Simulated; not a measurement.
Hf XIII, 60 electrons, occupied as [Kr] 4d10 4f12 5s2. Calculated with a radial shooting solver on a logarithmic mesh with Libxc functionals: non-relativistic Kohn-Sham, r2SCAN, spin-polarised, spherical densities, point nucleus; open shells are filled with parallel spins first (spin-orbit coupling, left out, can overturn this in heavy ions); meta-GGA in the generalised Kohn-Sham scheme; relativity is left out, which matters for an element this heavy.

Local quantities along the radius. ELF = 1/(1 + alpha^2) is the electron localisation function; alpha = (tau - tau_W)/tau_unif compares the Pauli kinetic energy density with that of the uniform gas (summed over spins).

```
   r/bohr * ELF (the largest magnitude, 1, reaches the edge; | marks zero)
0.0007966 |                                                      *
 0.001046 |                                                      *
 0.001373 |                                                      *
 0.001802 |                                                      *
 0.002346 |                                                      *
 0.003079 |                                                      *
 0.004042 |                                                      *
 0.005305 |                                                      *
 0.006963 |                                                      *
  0.00914 |                                                     *
    0.012 |                                                    *
  0.01575 |                                               *
   0.0205 |                                  *
  0.02691 |                   *
  0.03533 |                   *
  0.04637 |                               *
  0.06086 |                                       *
  0.07989 |                                 *
   0.1049 |                    *
   0.1376 |                          *
   0.1792 |                                      *
   0.2352 |                              *
   0.3088 |              *
   0.4053 |                               *
    0.532 |                                       *
   0.6983 |                            *
   0.9166 |             *
    1.203 |          *
    1.567 |       *
    2.056 |*
    2.699 *
```

On this mesh the ELF has minima near r = 0.031, 0.12, 0.31 bohr, which separate the shells, and maxima near 0.061 (0.72), 0.18 (0.70), 0.53 (0.72).

Self-consistent cycle (total energy in hartree, residual of the potential): 1: -14191.77312, 4e+01; 2: -14252.95413, 2e+01; 3: -14278.76034, 2e+00; 4: -14279.66930, 1e+00; 5: -14279.80350, 1e-01; 6: -14279.80621, 9e-03; 7: -14279.80621, 4e-03; 8: -14279.80621, 2e-04; 9: -14279.80621, 1e-04; 10: -14279.80621, 6e-05; 11: -14279.80621, 1e-06.

Cost: the run behind this took 0.27 s of wall time on one thread (processor not recorded).
